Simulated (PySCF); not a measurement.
Electron correlation in Bk⁵⁶⁺ (berkelium, charge +56)

[Kr] 4d5, high-spin 6S determinant. Calculation: PySCF 2.14, in an even-tempered Gaussian basis (18 s from 8 bohr⁻², ratio 2.5; 14 p from 10 bohr⁻², ratio 2.5; 8 d from 10 bohr⁻², ratio 2.5; 4 f from 46 bohr⁻², ratio 2.7; 3 g from 69 bohr⁻², ratio 2.7); scalar relativity by spin-free X2C-1e. Frozen: [Ar] 3d10; 13 electrons correlated; the 36 highest virtual orbitals of each spin left out.

| level | correlation energy (mhartree) |
| --- | --- |
| CCSD | -298.96 |
| (T) | -0.53 |
| CCSD(T) | -299.49 |

Diagnostics: T1 = 0.00017, D1 = 0.0003, largest double amplitude 0.017.

Task: Is a single reference adequate?

Result: Yes, within this model without spin-orbit coupling: T1 lies below 0.03 and no double amplitude reaches 0.07.

At this charge the one-electron X2C treatment keeps the bare 1/r₁₂, with no two-electron picture change or Breit term. The effect here is smaller than on the frozen 1s shell; and a scalar Hamiltonian misses the large spin-orbit splitting of the p shells, which matters for ns² → np² pairs.

Spin-orbit coupling is strong in this species, so the high-spin LS determinant is a model state.

The PySCF run behind this took 2.2 min on one thread of Arm Neoverse V2. The host was shared, so the time is rough. Work shared with other runs, such as the integrals, isn't counted.
